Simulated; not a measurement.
Ac2+, configuration [Rn] 7s(up 0.5, down 0.5) (fractional occupations, a model configuration).

Method: scalar-relativistic Kohn-Sham, BLYP, spin-polarised, spherical densities, finite nucleus; Fermi nuclear charge, rms radius 5.6697 fm; computed with a radial shooting solver on a logarithmic mesh with Libxc functionals.

Energy parts (eV):
part                       energy
total                  -699116.42
kinetic                 810690.31
electron-nucleus      -1758611.40
Hartree                 260924.97
exchange-correlation    -12120.30

Orbitals (lengths in bohr, moments of r in powers of bohr):
[
 {"orbital": "1s", "occ.": "2", "eigenvalue (eV)": "-107012.8", "<r^2>": "0.0002873"},
 {"orbital": "2s", "occ.": "2", "eigenvalue (eV)": "-19769.56", "<r^2>": "0.004311"},
 {"orbital": "2p", "occ.": "6", "eigenvalue (eV)": "-16614.89", "<r^2>": "0.003790"},
 {"orbital": "3s", "occ.": "2", "eigenvalue (eV)": "-4940.492", "<r^2>": "0.02761"},
 {"orbital": "3p", "occ.": "6", "eigenvalue (eV)": "-4056.532", "<r^2>": "0.02926"},
 {"orbital": "3d", "occ.": "10", "eigenvalue (eV)": "-3247.553", "<r^2>": "0.02431"},
 {"orbital": "4s", "occ.": "2", "eigenvalue (eV)": "-1237.712", "<r^2>": "0.1287"},
 {"orbital": "4p", "occ.": "6", "eigenvalue (eV)": "-948.4341", "<r^2>": "0.1492"},
 {"orbital": "4d", "occ.": "10", "eigenvalue (eV)": "-643.1624", "<r^2>": "0.1639"},
 {"orbital": "4f", "occ.": "14", "eigenvalue (eV)": "-314.7067", "<r^2>": "0.1688"},
 {"orbital": "5s", "occ.": "2", "eigenvalue (eV)": "-276.3947", "<r^2>": "0.5699"},
 {"orbital": "5p", "occ.": "6", "eigenvalue (eV)": "-189.0139", "<r^2>": "0.7265"},
 {"orbital": "5d", "occ.": "10", "eigenvalue (eV)": "-93.9935", "<r^2>": "1.049"},
 {"orbital": "6s", "occ.": "2", "eigenvalue (eV)": "-54.3146", "<r^2>": "2.830"},
 {"orbital": "6p", "occ.": "6", "eigenvalue (eV)": "-33.5938", "<r^2>": "4.242"},
 {"orbital": "7s", "occ.": "1", "eigenvalue (eV)": "-14.6927", "<r^2>": "15.23"}
]

The highest occupied level is 7s at -14.693 eV. The density falls to 0.001 e/bohr^3 at r = 4.53 bohr. The electron density at the nucleus is 5.312e+06 e/bohr^3 (large components only). Summed over all electrons, <r^2> = 67.99 bohr^2, which gives a Langevin (diamagnetic) susceptibility term of -53.8 x 10^-6 cm^3/mol.

Time and hardware: the calculation behind this took 0.41 s on one thread (processor not recorded).
